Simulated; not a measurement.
The same group exchange along the group B, Al, Ga.

Program: an electronic-structure code. Geometries: PBE0-D4/def2-TZVP. ΔE: electronic, gas phase. CCSD(T)/CBS adds triple-zeta CCSD(T) − MP2 to the extrapolated MP2 energy (def2 sets, frozen cores). This one scheme is used for every species. For Ga outer-core shells are correlated without core-valence functions, which leaves a few kJ/mol of doubt a bond. Scalar relativity is left out up to krypton. Each species was taken in one conformer, which may not be the lowest.

| reaction | CCSD(T)/CBS(def2) (kJ/mol) |
| --- | --- |
| `CBCF` + `CC` → `CBCC` + `CF` | 2 |
| `[CH3][AlH][CH2]F` + `CC` → `C[CH2][AlH][CH3]` + `CF` | -8 |
| `[CH3][GaH][CH2]F` + `CC` → `C[CH2][GaH][CH3]` + `CF` | ? |

Task: Fill in the missing values. (Estimate.)

Result: Computed: `[CH3][GaH][CH2]F` + `CC` → `C[CH2][GaH][CH3]` + `CF`: -6.7 kJ/mol.

Largest T1 diagnostic: 0.012, for `[CH3][GaH][CH2]F`.

Wall-clock times of runs on species here: PBE0-D4/def2-TZVP vibrational analysis (7 runs), 7.5 s to 2.7 min each. They ran on 2 to 4 threads of various Arm Neoverse and Intel Xeon processors (where recorded). Some shared hosts; development build.
